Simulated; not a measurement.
Computed with an electronic-structure code on PBE0-D4/def2-TZVP structures; ΔE is electronic, products minus reactants. CCSD(T)/CBS adds triple-zeta CCSD(T) − MP2 to the extrapolated MP2 energy (def2 sets, frozen cores). This one scheme is used for every species. One conformer a species, not always the lowest.

`[NH2][Al]([OH])[CH2][SiH3]` + H–F → `[NH2][Al]([OH])[F]` + `C[SiH3]`  (ligand exchange at the Al–C bond)

`[NH2][Al]([OH])[CH2][SiH3]`:

```xyz
13

N     1.671    1.096    0.714
Al    0.090    1.161   -0.074
O    -0.364    2.475   -1.048
C    -1.175   -0.294    0.148
Si   -0.469   -1.980   -0.202
H     2.391    1.798    0.672
H     1.984    0.314    1.267
H     0.192    3.226   -1.243
H    -2.035   -0.113   -0.504
H    -1.545   -0.288    1.180
H     0.077   -2.046   -1.587
H     0.653   -2.274    0.735
H    -1.469   -3.075   -0.058
```

H–F:

Cartesian coordinates in Å:
```
F -0.318 0.027 -0.331
H 0.318 -0.027 0.331
```

`[NH2][Al]([OH])[F]`:

Z-matrix (Å, degrees):
```
N
Al 1 1.755
H 1 1.006 2 123.7
H 1 1.006 2 125.7 3 -180.0
O 2 1.685 1 124.9 3 180.0
F 2 1.644 1 118.1 3 -0.0
H 5 0.954 2 124.9 1 -0.1
```

`C[SiH3]`:

Z-matrix (Å, degrees):
```
C
Si 1 1.871
H 1 1.092 2 110.8
H 1 1.092 2 110.8 3 -120.0
H 1 1.092 2 110.8 3 120.0
H 2 1.488 1 110.7 3 -179.9
H 2 1.488 1 110.7 3 -59.9
H 2 1.488 1 110.7 3 60.1
```

```json
{"species": "`[NH2][Al]([OH])[CH2][SiH3]`", "HF/CBS(def2) energy (Eh)": "-702.92792"}
{"species": "H–F", "HF/CBS(def2) energy (Eh)": "-100.07071"}
{"species": "`[NH2][Al]([OH])[F]`", "HF/CBS(def2) energy (Eh)": "-472.73927"}
{"species": "`C[SiH3]`", "HF/CBS(def2) energy (Eh)": "-330.33431"}
```

(1) Work out ΔE.

Largest T1 diagnostic among the species: 0.012.

Results:

(1) ΔE = (-472.73927) + (-330.33431) − (-702.92792) − (-100.07071) = -0.07495 Eh = -196.8 kJ/mol. CCSD(T)/CBS gives -167.0 kJ/mol.

The D4 term adds +9.9 kJ/mol with B3LYP and +5.9 kJ/mol with PBE0; it sums over pairs of atoms, weighted by their polarisabilities, and B3LYP, whose exchange is more repulsive, gets the larger term. In def2-TZVPP, CCSD(T) changes the Hartree–Fock value by +26.5 kJ/mol (the triples alone add +4.4 kJ/mol) and MP2 changes it by +26.4 kJ/mol. Leaving LDA and LC-ωPBE aside and taking each functional with its dispersion term where it has one, the values, not all of them listed here, spread over 21.2 kJ/mol, from B2PLYP to revPBE-D4. LDA lies +8.5 kJ/mol from PBE without D4.

B3LYP here is the variant with VWN-RPA as its local correlation; programs differ in this.

Wall times of runs on species here (2 to 13 atoms): revPBE-D4/def2-TZVPP single point (4 runs), 0.15 to 2.6 s each; PBE-D4/def2-TZVPP single point (4 runs), 0.2 to 3.2 s each; PBE0-D4/def2-TZVPP single point (4 runs), 0.15 to 4 s each; PBE0-D4/def2-TZVP relaxation (4 runs), 0.76 to 36 s each; CCSD(T)/def2-TZVPP single point (4 runs), 0.25 s to 4.3 min each; PBE0-D4/def2-TZVP vibrational analysis (4 runs), 1.2 s to 3.4 min each. They ran on 2 to 4 threads of Arm Neoverse V1 or Arm Neoverse V2 (where recorded). Some hosts were shared with other jobs. The program was a development build.
